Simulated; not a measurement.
W4+, configuration [Xe] 4f14 5d2. All-electron calculation, scalar-relativistic Kohn-Sham, PBE, spin-polarised, spherical densities, finite nucleus; open shells are filled with parallel spins first (spin-orbit coupling, left out, can overturn this in heavy ions); Fermi nuclear charge, rms radius 5.3658 fm. Program: a radial shooting solver on a logarithmic mesh with Libxc functionals.

Local quantities along the radius. ELF = 1/(1 + alpha^2) is the electron localisation function; alpha = (tau - tau_W)/tau_unif compares the Pauli kinetic energy density with that of the uniform gas (summed over spins); s = |grad rho|/(2 (3 pi^2)^(1/3) rho^(4/3)) is the reduced gradient. tau is taken from the large components.

r (bohr)	ELF	alpha	s
0.00123	0.999	0.02432	0.7976
0.001654	0.999	0.02658	0.7057
0.002224	0.999	0.03029	0.6420
0.00299	0.999	0.03637	0.6022
0.004019	0.998	0.04667	0.5838
0.005404	0.996	0.06513	0.5860
0.007265	0.990	0.1010	0.6090
0.009768	0.969	0.1780	0.6525
0.01313	0.886	0.3584	0.7066
0.01766	0.628	0.7693	0.7221
0.02374	0.358	1.339	0.5873
0.03192	0.388	1.256	0.3474
0.04291	0.640	0.7498	0.2861
0.05769	0.740	0.5924	0.3894
0.07757	0.539	0.9255	0.4856
0.1043	0.346	1.373	0.3212
0.1402	0.607	0.8051	0.2228
0.1885	0.706	0.6448	0.4138
0.2534	0.326	1.438	0.4935
0.3407	0.443	1.122	0.1576
0.4581	0.714	0.6332	0.3090
0.6159	0.540	0.9228	0.5417
0.8281	0.343	1.383	0.5429
1.113	0.555	0.8962	0.5501
1.497	0.581	0.8488	0.9056
2.012	0.272	1.635	1.650
2.706	0.053	4.219	3.268
3.638	0.005	14.60	8.246
4.891	0.000	104.1	31.35

On this mesh the ELF has minima near r = 0.028, 0.10, 0.30, 0.83 bohr, which separate the shells, and maxima near 0.058 (0.74), 0.16 (0.71), 0.46 (0.71), 1.3 (0.62).

The calculation behind this needed 0.39 s (wall time) on one thread (processor not recorded).
